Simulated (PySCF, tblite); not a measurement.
C₃H₁₁PSSi.
Cartesian coordinates in Å at the GFN2-xTB level; atoms count from 1:
```
atom  x, y, z in Å
C1     2.8524   -0.0384    0.2586
S2     1.8306    0.8462   -0.9476
C3     0.4262   -0.2986   -1.0230
P4    -0.4589   -0.4673    0.6117
C5    -1.9485   -1.3531   -0.0376
Si6   -1.2883    1.6130    0.7704
H7     3.7394    0.5623    0.4286
H8     3.1265   -1.0088   -0.1465
H9     2.2891   -0.1553    1.1814
H10   -0.2421    0.0923   -1.7926
H11    0.8011   -1.2769   -1.3376
H12   -2.6767   -1.4314    0.7670
H13   -1.6589   -2.3582   -0.3434
H14   -2.3937   -0.8306   -0.8831
H15   -1.8772    2.0747   -0.4916
H16   -0.1997    2.4949    1.1775
H17   -2.3282    1.5473    1.7980
```

Method: wB97X-D/def2-SVPD in PySCF (dipole) on a GFN2-xTB geometry, gas phase.

Take the most abundant isotopes and a rigid rotor. The values belong to one conformer with, in the numbering `[CH3:1][S:2][CH2:3][P:4]([CH3:5])[SiH3:6]`, C1–S2–C3–P4 62°, S2–C3–P4–C5 168°.

(1) Give the principal moments of inertia and the rotational constants in MHz.

(2) What kind of rotor is it?

(3) What does the inertial defect say?

(4) Give the other two planar moments, Paa and Pbb, and the rms extents of the mass along the axes.

(5) Predict some low-J microwave lines.

Results:

(1) Ia = 196.71, Ib = 437.71, Ic = 525.01 u·Å²; 505379 MHz·u·Å²/I gives A = 2569, B = 1155, C = 962.6 MHz.

(2) An asymmetric top: κ = (2 × 1155 − 2569 − 962.6)/(2569 − 962.6) = -0.76.

(3) Not planar: Δ = Ic − Ia − Ib = -109.42 u·Å². For a rigid frame Δ = −2 Σ m c², so Σ m c² = 54.71 u·Å² lies off the ab plane: 14.62 from hydrogen and 40.09 from heavier atoms. The atom farthest from that plane is 1.79 Å away.

(4) Paa = Σ m a² = (Ib + Ic − Ia)/2 = 383.01 and Pbb = Σ m b² = (Ia + Ic − Ib)/2 = 142.00 u·Å². With the mass M = 138.01 u, the rms extents √(P/M) along a, b and c are 1.67, 1.01, 0.63 Å.

(5) The dipole components are |μa| = 0.63 D, |μb| = 1.34 D, |μc| = 0.07 D. The squared components, which scale the intensities, stand as 0.22 : 1.00 : 0.00 (a : b : c). Some lines, for components of 0.1 D or more:

```json
{"type": "b", "branch": "Q", "J(Ka,Kc)": "3(1,2) ← 3(0,3)", "MHz": "2165", "lower level (cm⁻¹)": "0.421"}
{"type": "b", "branch": "R", "J(Ka,Kc)": "2(0,2) ← 1(1,1)", "MHz": "2802", "lower level (cm⁻¹)": "0.118"}
{"type": "b", "branch": "Q", "J(Ka,Kc)": "3(2,1) ← 3(1,2)", "MHz": "4058", "lower level (cm⁻¹)": "0.493"}
{"type": "b", "branch": "Q", "J(Ka,Kc)": "2(2,0) ← 2(1,1)", "MHz": "4262", "lower level (cm⁻¹)": "0.272"}
{"type": "b", "branch": "Q", "J(Ka,Kc)": "2(2,1) ← 2(1,2)", "MHz": "4820", "lower level (cm⁻¹)": "0.253"}
{"type": "b", "branch": "R", "J(Ka,Kc)": "3(0,3) ← 2(1,2)", "MHz": "5039", "lower level (cm⁻¹)": "0.253"}
{"type": "b", "branch": "Q", "J(Ka,Kc)": "3(2,2) ← 3(1,3)", "MHz": "5119", "lower level (cm⁻¹)": "0.455"}
{"type": "a", "branch": "R", "J(Ka,Kc)": "3(1,3) ← 2(1,2)", "MHz": "6053", "lower level (cm⁻¹)": "0.253"}
{"type": "a", "branch": "R", "J(Ka,Kc)": "3(0,3) ← 2(0,2)", "MHz": "6280", "lower level (cm⁻¹)": "0.211"}
{"type": "a", "branch": "R", "J(Ka,Kc)": "3(2,2) ← 2(2,1)", "MHz": "6352", "lower level (cm⁻¹)": "0.413"}
{"type": "a", "branch": "R", "J(Ka,Kc)": "3(1,2) ← 2(1,1)", "MHz": "6628", "lower level (cm⁻¹)": "0.272"}
{"type": "b", "branch": "Q", "J(Ka,Kc)": "3(3,1) ← 3(2,2)", "MHz": "7564", "lower level (cm⁻¹)": "0.625"}
{"type": "b", "branch": "R", "J(Ka,Kc)": "2(2,1) ← 1(1,0)", "MHz": "8670", "lower level (cm⁻¹)": "0.124"}
{"type": "b", "branch": "R", "J(Ka,Kc)": "2(2,0) ← 1(1,1)", "MHz": "8880", "lower level (cm⁻¹)": "0.118"}
{"type": "b", "branch": "R", "J(Ka,Kc)": "3(2,2) ← 2(1,1)", "MHz": "10595", "lower level (cm⁻¹)": "0.272"}
{"type": "b", "branch": "R", "J(Ka,Kc)": "3(2,1) ← 2(1,2)", "MHz": "11261", "lower level (cm⁻¹)": "0.253"}
{"type": "b", "branch": "R", "J(Ka,Kc)": "3(3,1) ← 2(2,0)", "MHz": "13897", "lower level (cm⁻¹)": "0.414"}
{"type": "b", "branch": "R", "J(Ka,Kc)": "3(3,0) ← 2(2,1)", "MHz": "13916", "lower level (cm⁻¹)": "0.413"}
```

Its lowest GFN2-xTB frequency is 9i cm⁻¹, too small to tell a flat minimum from a shallow saddle. Zero-point vibration and centrifugal distortion are left out. A rigid rotor knows nothing of internal rotation, which can split or shift real lines.

One of the runs behind this, the TDDFT wB97X-D/def2-SVPD run (17 atoms in its input), took 44 s of wall time on one thread of Arm Neoverse V1, with a peak memory of 0.96 GiB. The host was shared with other jobs.
